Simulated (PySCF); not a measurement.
Wall times of GIAO shielding runs at PBE0/pcSseg-1 with PySCF 2.14 (density fitting, gas phase, population analyses included), each on 1 thread of an Arm Neoverse V1, shared host:

| SMILES | atoms | basis functions | SCF cycles | wall time (s) |
| --- | --- | --- | --- | --- |
| OCC(Cl)Cl | 9 | 119 | 13 | 11 |
| C[C@@H]1P[C@H]1C | 14 | 137 | 12 | 11 |
| [GeH3][GeH2][GeH3] | 11 | 163 | 11 | 26 |
| C=Cc1pcc(C)[p-]1 | 15 | 185 | 14 | 27 |
| COCC[SiH](N)N | 19 | 186 | 13 | 29 |
| CCO[Si](C)(N)N | 19 | 186 | 13 | 29 |
| C=CO[Si@@](O)([SiH3])C=O | 16 | 190 | 15 | 28 |
| CC(C)c1ccc[p-]1 | 18 | 193 | 14 | 29 |
| [O-][n+]1cccc(C2CC2)c1 | 19 | 215 | 16 | 55 |

**Question.** How does the time grow with the number of basis functions N?

**Answer.** A log–log fit gives t ∝ N^2.6 over this range; fixed costs weigh on the small cases, and a shared host adds scatter.

**Question.** Estimate size and time for `CCc1c[p-]cc1C`, `CC(=O)c1cccc(N)c1`, `C=C1C=C/C1=C/NC(C)=O`, `C=CCOc1ccncc1`.

**Answer.** CCc1c[p-]cc1C: 193 functions, 29 s measured (the fit gives 33 s); CC(=O)c1cccc(N)c1: 215 functions, 37 s measured (the fit gives 43 s); C=C1C=C/C1=C/NC(C)=O: 215 functions, 37 s measured (the fit gives 43 s); C=CCOc1ccncc1: 215 functions, 48 s measured (the fit gives 43 s).
